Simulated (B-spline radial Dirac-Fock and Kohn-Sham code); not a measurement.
**Ra⁶⁺: non-radiative channels of the 4p3/2 vacancy**

System: the Ra⁶⁺ ion in the configuration 1s2 2s2 2p6 3s2 3p6 3d10 4s2 4p6 4d10 4f14 5s2 5p6 5d10 6s2 6p2.

The computed values come from an atomic code on a B-spline grid: independent-particle radiative and Coulomb Auger rates from relativistic LDA hole-state orbitals, with Dirac-Fock energies. Kinetic energies are configuration averages from the vacuum level; the two-hole energies are estimated from single-hole states.

| transition | kinetic energy (eV) | width (meV) | share (%) |
| --- | --- | --- | --- |
| N3-N5O3 | 15.74 | 1370 | 19.2 |
| N3-N4O4 | 73.18 | 165 | 2.3 |
| N3-N4O5 | 78.79 | 262 | 3.7 |
| N3-N5O4 | 106.0 | 1140 | 15.9 |
| N3-N5O5 | 112.4 | 1380 | 19.3 |
| N3-N5P1 | 160.1 | 223 | 3.1 |
| N3-N5P3 | 185.7 | 82.7 | 1.2 |
| N3-N6O1 | 236.5 | 77.3 | 1.1 |
| N3-N7O1 | 244.5 | 177 | 2.5 |
| N3-N7O2 | 303.8 | 148 | 2.1 |
| N3-N6O3 | 336.7 | 496 | 6.9 |
| N3-N7O3 | 344.8 | 604 | 8.5 |
| N3-N6O5 | 433.3 | 78.9 | 1.1 |
| N3-N7O5 | 441.4 | 102 | 1.4 |
| N3-O3O4 | 558.3 | 72.6 | 1.0 |
| N3-O3O5 | 565.3 | 97.8 | 1.4 |

Coster-Kronig rates are the weakest part of this model and often come out 1.5 to 2.5 times too large. The listed channels hold 91 % of the non-radiative rate. Summed by principal shells, of 7.14 eV in all: NNO 85.0 %, NNP 7.8 %, NOO 5.1 %, NNN 1.6 %, NOP 0.5 %.
